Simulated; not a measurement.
Reaction (ligand exchange at a B–F bond): `COB(F)S` + NH₃ → `COB(N)S` + H–F

Computed with an electronic-structure code on PBE0-D4/def2-TZVP structures; ΔE is electronic, products minus reactants. CCSD(T)/CBS is the MP2 limit (def2-TZVPP, def2-QZVPP) plus CCSD(T) − MP2 in def2-TZVPP, frozen cores. This one scheme is used for every species. Functionals use def2-TZVPP. B3LYP here is the variant with VWN-RPA as its local correlation; programs differ in this. Each species was taken in one conformer, which may not be the lowest.

Problem. Is it downhill or uphill in electronic energy at CCSD(T)/CBS, and by how much? (An estimate is asked.)

Solution. The program gave: Uphill: ΔE = +0.42 eV.

Problem. What do these levels give: PBE-D4, ωB97X-V, ωB97M-V, B2PLYP, PBE0, B3LYP, CCSD/def2-TZVPP, HF/def2-QZVPP, MP2/def2-QZVPP, SCS-MP2/def2-QZVPP, MP2/CBS(def2), CCSD/CBS(def2)? (Best estimate.)

Solution. The calculation gave: PBE-D4 0.43, ωB97X-V 0.49, ωB97M-V 0.48, B2PLYP 0.52, PBE0 0.46, B3LYP 0.56, CCSD/def2-TZVPP 0.49, HF/def2-QZVPP 0.64, MP2/def2-QZVPP 0.38, SCS-MP2/def2-QZVPP 0.44, MP2/CBS(def2) 0.36, CCSD/CBS(def2) 0.44 eV.

Largest T1 diagnostic among the species: 0.012.

The D4 term adds −0.08 eV with B3LYP and −0.04 eV with PBE0; it sums over pairs of atoms, weighted by their polarisabilities, and B3LYP, whose exchange is more repulsive, gets the larger term. In def2-TZVPP, CCSD(T) changes the Hartree–Fock value by −0.17 eV (the triples alone add −0.02 eV) and MP2 changes it by −0.23 eV.

Wall-clock times of runs on species here (2 to 11 atoms): B97M-V/def2-TZVPP single point (3 runs), 0.45 to 9.5 s each on 2 to 4 threads; MP2/def2-QZVPP single point, 21 s on 4 threads. They ran on AMD EPYC 7R13 or Arm Neoverse V1 (where recorded). Some hosts were shared, and the program was a development build.
